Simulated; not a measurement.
Effect of the nuclear size on neutral berkelium, [Rn] 5f9 7s2. Method: Dirac Kohn-Sham, BLYP, spin-unpolarised, spherical densities, finite nucleus; open shells are shared between the two j in proportion to 2j + 1; Fermi nuclear charge, rms radius 5.82 fm; computed with a radial shooting solver on a logarithmic mesh with Libxc functionals. The rms radius is varied about that value; shifts are against it.

rms radius (fm)  total energy shift (eV)  density at nucleus (e/bohr^3)  1s1/2 shift (meV)  2s1/2 shift (meV)  6s1/2 shift (meV)  6p1/2 shift (meV)  7s1/2 shift (meV)  5f7/2 shift (meV)  7p1/2 (empty) shift (meV)
4.9779                              -159                      1.045e+07             -60600             -10800              -35.0              0.242              -1.67               4.90                      0.920
5.6176                             -38.4                      9.669e+06             -14600              -2600              -8.43              0.056             -0.401               1.18                      0.222
5.8153                                 0                      9.456e+06              0.000              0.000              0.000              0.000              0.000              0.000                      0.000
6.3212                               100                      8.962e+06              38200               6800               22.0             -0.142               1.05              -3.09                     -0.579
7.0481                               250                      8.353e+06              95000              16900               54.8             -0.339               2.61              -7.68                      -1.44

Slopes of the eigenvalues against <r^2> in GHz/fm^2, as finite differences over the two radii next to the reference (eigenvalue slopes, not the field-shift constants of lines): 1s1/2 1520000, 2s1/2 271000, 6s1/2 877, 6p1/2 -5.72, 7s1/2 41.7, 5f7/2 -123, 7p1/2 (empty) -23.1.

Cost: 5 timed runs behind this needed 0.21 to 0.22 s of wall time each (median 0.21 s), on one thread of Arm Neoverse V2. The hosts were shared with other jobs.
